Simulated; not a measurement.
Results of a calculation; reference values are marked as such.
Ac II, 88 electrons, occupied as [Hg] 6p4 7s2 6d2 (not the ground configuration). Code: a radial shooting solver on a logarithmic mesh with Libxc functionals. Model: Dirac Kohn-Sham, exchange-only B88, spin-unpolarised, spherical densities, finite nucleus; open shells are shared between the two j in proportion to 2j + 1; Fermi nuclear charge, rms radius 5.6697 fm.

Unscreened Slater integrals over Kohn-Sham orbitals (hartree). Large and small components are both included. Empty in this configuration: 7p1/2.

F0(6d5/2,6d5/2): 0.30675
F2(6d5/2,6d5/2): 0.16299
F4(6d5/2,6d5/2): 0.10886
F0(6d5/2,6d3/2): 0.31247
F2(6d5/2,6d3/2): 0.16587
G2(6d5/2,6d3/2): 0.16557
G4(6d5/2,6d3/2): 0.11063
F0(6d5/2,7s1/2): 0.26278
G2(6d5/2,7s1/2): 0.10006
F0(6d5/2,6p3/2): 0.35669
F2(6d5/2,6p3/2): 0.16947
G1(6d5/2,6p3/2): 0.18326
G3(6d5/2,6p3/2): 0.11528
F0(6d5/2,7p1/2): 0.22899
G3(6d5/2,7p1/2): 0.053256
F0(6d3/2,6d3/2): 0.31860
F2(6d3/2,6d3/2): 0.16938
F0(6d3/2,7s1/2): 0.26582
G2(6d3/2,7s1/2): 0.094224
F0(6d3/2,6p3/2): 0.36668
F2(6d3/2,6p3/2): 0.17859
G1(6d3/2,6p3/2): 0.20096
G3(6d3/2,6p3/2): 0.12603
F0(6d3/2,7p1/2): 0.23086
G1(6d3/2,7p1/2): 0.066915
F0(7s1/2,7s1/2): 0.23846
F0(7s1/2,6p3/2): 0.28741
G1(7s1/2,6p3/2): 0.034507
F0(7s1/2,7p1/2): 0.21410
G1(7s1/2,7p1/2): 0.13799
F0(6p3/2,6p3/2): 0.45566
F2(6p3/2,6p3/2): 0.24952
F0(6p3/2,7p1/2): 0.24417
G2(6p3/2,7p1/2): 0.017125
F0(7p1/2,7p1/2): 0.19719

The run behind this took 0.19 s (wall time) on one thread (processor not recorded).
